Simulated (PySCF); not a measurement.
Isomers of C2H11OPSi2 side by side.

PySCF, CAM-B3LYP/def2-SVPD, density fitting, gas phase; each molecule at its own PBE0-D3(BJ)/def2-SVP geometry, one conformer. Singlet excitations by full TDDFT with frozen cores, triplets by Tamm–Dancoff TDDFT and ionisation energies by ΔSCF, from the lowest of the holes tried. 

Torsions of the conformers computed, which needn't be the lowest (atom-mapped SMILES):
- `[CH3:1][O:2][SiH2:3][PH:4][SiH2:5][CH3:6]`: C1–O2–Si3–P4 -57°, O2–Si3–P4–Si5 168°, Si3–P4–Si5–C6 44°
- `[CH3:1][CH2:2][O:3][SiH2:4][SiH2:5][PH2:6]`: C1–C2–O3–Si4 180°, C2–O3–Si4–Si5 180°, O3–Si4–Si5–P6 179°, H–P6–Si5–Si4 47°, H–P6–Si5–Si4 -47°
- `[CH3:1][O:2][CH2:3][Si@@H:4]([SiH3:5])[PH2:6]`: C1–O2–C3–Si4 180°, O2–C3–Si4–Si5 46°, H–P6–Si4–C3 80°, H–P6–Si4–C3 174°
- `[CH3:1][CH2:2][O:3][Si@H:4]([SiH3:5])[PH2:6]`: C1–C2–O3–Si4 -169°, C2–O3–Si4–Si5 180°, H–P6–Si4–O3 -178°, H–P6–Si4–O3 87°
- `[CH3:1][O:2][C@@H:3]([SiH3:4])[SiH2:5][PH2:6]`: C1–O2–C3–Si4 88°, O2–C3–Si5–P6 50°, H–P6–Si5–C3 -171°, H–P6–Si5–C3 -77°
- `[CH3:1][CH2:2][O:3][SiH2:4][PH:5][SiH3:6]`: C1–C2–O3–Si4 -94°, C2–O3–Si4–P5 157°, O3–Si4–P5–Si6 -31°

Reference: `CO[SiH2]P[SiH2]C`, with HOMO energy -8.44 eV, LUMO energy 0.83 eV, lowest singlet excitation 6.11 eV, lowest triplet excitation 5.40 eV, mean polarisability 111.7 au, dipole moment 0.76 D and vertical ionisation energy 9.10 eV.

Changes against it:

| molecule | Δ electronic energy (kcal/mol) | Δ HOMO energy (eV) | Δ LUMO energy (eV) | Δ lowest singlet excitation (eV) | Δ lowest triplet excitation (eV) | Δ mean polarisability (au) | Δ dipole moment (D) | Δ vertical ionisation energy (eV) |
| --- | --- | --- | --- | --- | --- | --- | --- | --- |
| CCO[Si@H]([SiH3])P | +9.7 | +0.05 | -0.01 | -0.02 | -0.12 | +4.3 | -0.20 | -0.01 |
| CO[C@@H]([SiH3])[SiH2]P | +47.7 | -0.08 | +0.11 | +0.29 | +0.23 | +2.4 | +0.21 | 0.00 |
| CCO[SiH2]P[SiH3] | +5.5 | -0.20 | -0.07 | +0.07 | +0.09 | +0.3 | +0.95 | +0.23 |

Rows whose labels were lost:

```
row  Δ electronic energy (kcal/mol)  Δ HOMO energy (eV)  Δ LUMO energy (eV)  Δ lowest singlet excitation (eV)  Δ lowest triplet excitation (eV)  Δ mean polarisability (au)  Δ dipole moment (D)  Δ vertical ionisation energy (eV)
  P                           +10.6               -0.06               -0.25                             -0.02                             -0.11                        +4.9                +0.89                              +0.14
  Q                           +43.0               -0.30               +0.03                             +0.17                             +0.15                        +6.0                +0.83                              +0.40
```

Q: Which row belongs to which of `CCO[SiH2][SiH2]P` and `COC[Si@@H]([SiH3])P`?

A: P = `CCO[SiH2][SiH2]P` and Q = `COC[Si@@H]([SiH3])P`. P and Q are told apart most clearly by the electronic energy (+10.6 against +43.0 kcal/mol).

Q: Which row has the smallest HOMO–LUMO gap and which the largest, and does the HOMO or the LUMO shift more there?

A: Smallest, counted from the reference: P, -0.19 eV (HOMO -0.06, LUMO -0.25), the larger shift being that of the LUMO. Largest: Q, +0.33 eV (HOMO -0.30, LUMO +0.03), the larger shift being that of the HOMO.

Timing: 6 timed runs behind this (TDDFT CAM-B3LYP/def2-SVPD; inputs of 17 atoms) took 1.7 to 4.8 min of wall time each (median 3.8 min), on one thread (processor not recorded).
